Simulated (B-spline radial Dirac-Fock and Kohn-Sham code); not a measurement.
Th⁴⁴⁺: scattering cross sections and density moments

System: the Th⁴⁴⁺ ion, [Kr] 4d10.

Input file task.json (cfg lists n, l and occupation; rrms is the nuclear radius in fm):

```json
{"items": [{
  "Z": 90,
  "q": 44,
  "cfg": [[1, 0, 2], [2, 0, 2], [2, 1, 6], [3, 0, 2], [3, 1, 6], [3, 2, 10], [4, 0, 2], [4, 1, 6], [4, 2, 10]],
  "A": 232,
  "rrms": 5.7848,
  "do": ["scatter"],
  "s": [0.0, 0.05, 0.1, 0.15, 0.2, 0.25, 0.3, 0.35, 0.4, 0.45, 0.5, 0.6, 0.7, 0.8, 0.9, 1.0, 1.1, 1.2, 1.4, 1.6, 1.8, 2.0, 2.5, 3.0, 3.5, 4.0, 5.0, 6.0],
  "pz": [0, 0.1, 0.2, 0.3, 0.4, 0.5, 0.6, 0.8, 1.0, 1.2, 1.4, 1.6, 1.8, 2.0, 2.5, 3.0, 4.0, 5.0, 7.0, 10.0, 15.0, 20.0, 30.0, 40.0, 60.0, 100.0],
  "hv_scatter": [8047.8, 17479.3, 20000, 30000, 50000, 200000, 500000, 1000000]
}]}
```

Run with: `python xray_run.py task.json out`

Calculated with a B-spline atomic structure program, using relativistic Hartree-Fock (Dirac-Fock) wave functions, averaged over the configuration.

| Property | Result |
| --- | --- |
| Sum of ⟨r⟩ | 8.979 bohr |
| Sum of ⟨r²⟩ | 2.667 bohr² |
| Sum of ⟨1/r⟩ | 683.86 per bohr |
| Langevin diamagnetic susceptibility | -2.11 × 10⁻⁶ cm³/mol |
| Lamb shielding (α²/3)Σ⟨1/r⟩ | 12140 ppm |

Coherent scattering is the Thomson cross section weighted by f₀², without anomalous dispersion; incoherent scattering is Klein-Nishina weighted by S. The Lamb formula is the non-relativistic shielding expression. Electron correlation is left out. A dash stands where the photon energy is too low for the impulse approximation behind that column.

```tsv
hν (keV)	coherent (b)	incoherent (b)	incoherent per electron (b)
8.0478	1190	–	–
17.4793	756.2	5.647	0.123
20	666.2	6.574	0.143
30	430.9	9.682	0.210
50	226.3	13.36	0.290
200	24.19	16.00	0.348
500	4.575	12.62	0.274
1000	1.215	9.507	0.207
```

Incoherent scattering overtakes coherent scattering between 200 and 500 keV.
